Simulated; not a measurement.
The numbers below are computed, except where a source is named.
Initial-state core-level shifts of the fermium ion Fm3+ when its valence configuration changes from [Rn] 5f11. Level of theory: scalar-relativistic Kohn-Sham, PBE, spin-polarised, spherical densities, point nucleus; open shells are filled with parallel spins first (spin-orbit coupling, left out, can overturn this in heavy ions) (a radial shooting solver on a logarithmic mesh with Libxc functionals). Shifts are changes of the shell-averaged eigenvalues in eV (positive: less bound).

| valence | 4d | 5p | 6s | 6p |
|---|---|---|---|---|
| 5f9 6d2 | -13.148 | -12.456 | -7.820 | -5.816 |
| 5f10 6d1 | -6.444 | -6.148 | -3.957 | -2.970 |
| 5f8 6d1 7p2 | -27.837 | -26.573 | -19.099 | -15.464 |
| 5f6 6d1 7p4 | -51.335 | -48.540 | -34.553 | -28.081 |
| 5f10.5 7p0.5 | -4.981 | -4.846 | -3.805 | -3.187 |
| 5f10 7s1 | -8.479 | -8.179 | -6.010 | -4.825 |
| 5f10.5 7s0.5 | -4.165 | -4.029 | -2.989 | -2.407 |
| 5f7 6d1 7p3 | -39.151 | -37.180 | -26.598 | -21.585 |
| 5f5 6d3 7p3 | -55.128 | -51.586 | -34.517 | -27.312 |

Cost: 10 timed runs behind this took 0.36 to 0.38 s of wall time each (median 0.38 s), on one thread (processor not recorded).
